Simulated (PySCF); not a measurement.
# Magnetisability: SMILES Br[C@@H]1[SiH2]C12CC2, C4H7BrSi

Cartesian coordinates in Å; atom numbers follow the order of the lines, from 1:
```xyz
13

Br    1.3059    2.1626   -1.2319
C     0.9497    0.9641    0.2719
Si    1.6566   -0.8114    0.3193
C    -0.0614   -0.1329    0.0493
C    -1.1864   -0.1865   -0.9266
C    -1.4687   -0.2000    0.5451
H     0.8291    1.5755    1.1588
H     2.0182   -1.3202    1.6286
H     2.3997   -1.2410   -0.8479
H    -1.3420   -1.0937   -1.4920
H    -1.4044    0.7135   -1.4852
H    -1.8866    0.6893    0.9961
H    -1.8141   -1.1188    0.9967
```

Computed with GIAO B3LYP/pcseg-1 magnetisability, rotational g tensor and spin-rotation constants, non-relativistic, gas phase (PySCF). Geometry: GFN2-xTB.

The calculation is non-relativistic, which matters for the atoms heavier than Zn.

Q: How diamagnetic is it, and how anisotropic?

A: Isotropic -1546 × 10⁻³⁰ J/T², or -93.1 × 10⁻⁶ cm³/mol; principal values -1706, -1542, -1390 × 10⁻³⁰ J/T², anisotropy 274 × 10⁻³⁰ J/T² (root of half the summed squared differences of the principal values). The susceptibility is in cgs units.

Q: Split it along the inertial axes a, b, c into diamagnetic and paramagnetic parts about the centre of mass, with the quadrupole moment.

A: 
```
axis  χ (10⁻⁶ cm³/mol)  diamagnetic (10⁻⁶ cm³/mol)  paramagnetic (10⁻⁶ cm³/mol)  summed x² of all electrons (Å²)  quadrupole Θ (D Å)
   a            -100.8                      -543.8                        443.0                            203.8               -0.75
   b             -84.9                      -998.5                        913.6                             96.6               +0.87
   c             -93.7                     -1274.5                       1180.9                             31.6               -0.12
```
Anisotropies 2χaa − χbb − χcc = -23.1 and 2χbb − χaa − χcc = +24.8 × 10⁻⁶ cm³/mol. Θ is traceless in Buckingham's convention.

Q: And the rotational g tensor?

A: 
```csv
axis,rotational constant (GHz),g,nuclear part,electronic part
a,2.8629,+0.0043,0.6001,-0.5958
b,1.2419,-0.0080,0.5250,-0.5330
c,0.9606,-0.0020,0.5309,-0.5329
```
Asymmetric top; isotopes 79Br, 12C, 1H, 28Si; no vibrational averaging.

The PySCF run behind this (13 atoms in its input) took 36 s of wall time on one thread of Arm Neoverse N1, with a peak memory of 0.88 GiB. The host was shared with other jobs, which can slow a run.
